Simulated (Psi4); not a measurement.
## Vertical ionisation from total energies

System: C$_{2}$H$_{6}$Al$_{2}$F$_{4}$, the methyl-bridged dimer of CH$_{3}$AlF$_{2}$ with four terminal fluorines (not the fluorine-bridged isomer), singlet, at a GFN2-xTB geometry (such geometries of metal compounds can be far from the true shape). Level: TPSS/6-31G* (Psi4 1.11). Sums are taken with unrounded values, so a last digit can differ.

Total energies at one geometry, open shells unrestricted:

```
state                          E (Eh)
-------------------------  ----------
charge +0, multiplicity 1  -964.41972
charge +1, multiplicity 2  -964.01764
charge +0, multiplicity 3  -964.16846
```

Task: Work out the vertical ionisation energy, the singlet-triplet gap.

Result: IP = E(+1) - E(0) = 0.40208 Eh × 27.2114 eV/Eh = 10.94 eV. The triplet lies 0.25125 Eh = 6.84 eV above the singlet. All are values of this method in this basis, for the states on which the SCF converged; none is measured.
